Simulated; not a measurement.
The numbers below are computed, except where a source is named.
The mean radii <r> (bohr) of the occupied orbitals of an atom or ion are listed with their occupations. Code: a radial shooting solver on a logarithmic mesh with Libxc functionals. Model: scalar-relativistic Kohn-Sham, AM05, spin-unpolarised, spherical densities, point nucleus.

orbital  occ.      <r>
1s          2  0.01119
2s          2  0.04699
2p          6  0.04578
3s          2   0.1219
3p          6   0.1295
3d         10   0.1187
4s          2   0.2609
4p          6   0.2876
4d         10   0.2968
4f         14   0.2845
5s          2   0.5210
5p          6   0.5926
5d         10   0.6686
6s          2    1.036
5f          7   0.8020
6p          6    1.211

Name the element and its charge.

Answer. Z = 104, rutherfordium, charge +11: Rf11+ in [Rn] 5f7. The 1s radius gives Z: for a bare nucleus <r> = (2 gamma + 1)/(2Z) with gamma = sqrt(1 - (Z/c)^2), 0.01107 bohr for Z = 104, and screening makes it slightly larger (0.01119 here). The occupations add up to 93, and the charge is Z minus that.

The run behind this took 0.24 s on one thread (processor not recorded).
